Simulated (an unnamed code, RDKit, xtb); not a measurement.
Species: sum formula SiH2F2, net charge 0, singlet state. SMILES: F[SiH2]F

Atoms: Si1, F2, F3, H4, H5. Bonds: Si1-F2, Si1-F3, Si1-H4, Si1-H5.

Optimised bond lengths (Å) and angles (degrees) at several levels: GFN-FF with xtb; MMFF94 with RDKit; GFN1-xTB with xtb; HF/def2-TZVP with the unnamed code; PBE/def2-TZVP with the unnamed code.

```csv
coordinate,GFN-FF,MMFF94,GFN1-xTB,HF/def2-TZVP,PBE/def2-TZVP
Si1-F2,1.598,1.603,1.581,___,1.605
Si1-H4,1.470,1.485,1.435,___,1.485
F2-Si1-F3,114.0,109.1,108.0,___,108.2
F2-Si1-H4,108.4,109.4,107.3,___,108.4
H4-Si1-H5,108.9,110.1,119.2,___,114.9
```

Fill in the missing entries.


- Si1-F2, HF/def2-TZVP: 1.564
- Si1-H4, HF/def2-TZVP: 1.461
- F2-Si1-F3, HF/def2-TZVP: 107.5
- F2-Si1-H4, HF/def2-TZVP: 108.8
- H4-Si1-H5, HF/def2-TZVP: 113.8
